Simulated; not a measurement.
Reactions of C4H7N (`CCCC#N`).

Isolated molecules relaxed with PBE0-D4/def2-TZVP; ΔE leaves out vibrations. CCSD(T)/CBS adds triple-zeta CCSD(T) − MP2 to the extrapolated MP2 energy (def2 sets, frozen cores). This one scheme is used for every species. Elements past krypton have def2 core potentials. For I, In, Se outer-core shells are correlated without core-valence functions, which leaves a few kJ/mol of doubt a bond. Scalar relativity is left out up to krypton. One conformer a species, not always the lowest.

```csv
reaction,CCSD(T)/CBS(def2) (kJ/mol)
`CCCC#N` + `CC1CO1` → `N#CCC1CO1` + `CCC`,?
`CCCC#N` + `CCC#N` → `N#CCCCCC#N` + CH₄,-10
`CCCC#N` + HI → `CCCI` + `C#N`,28
`CCCC#N` + `CCCCN` → `CCCCNC` + `CCC#N`,?
`CCCC#N` + H₂O → `N#CCCO` + CH₄,46
`CCCC#N` + `C[Si](O)(F)F` → `CCO[Si](C)(F)F` + `CC#N`,44
`CCCC#N` + `CF` → `CCCCF` + `C#N`,19
`CCCC#N` + CH₃OH → `COC#N` + `CCC`,70
`CCCC#N` + `[Cl][InH][SeH]` → `C[Se][InH][Cl]` + `CCC#N`,?
`CCCC#N` + `[AlH3]` → `C[CH2][AlH2]` + `CC#N`,-25
```

(1) Fill in the missing values. (Estimate.)

Largest T1 diagnostic: 0.014, for `C#N`.

Results:

(1) The program gave: `CCCC#N` + `CC1CO1` → `N#CCC1CO1` + `CCC`: +10.3 kJ/mol; `CCCC#N` + `CCCCN` → `CCCCNC` + `CCC#N`: +28.4 kJ/mol; `CCCC#N` + `[Cl][InH][SeH]` → `C[Se][InH][Cl]` + `CCC#N`: +6.5 kJ/mol.

Wall times of runs on species here: PBE0-D4/def2-TZVP vibrational analysis (21 runs), 0.8 s to 3.5 min each. They ran on 2 to 4 threads of various AMD EPYC, Arm Neoverse and Intel Xeon processors (where recorded), plus one NVIDIA H100 GPU for one of the runs. Some shared hosts and GPUs; development build.
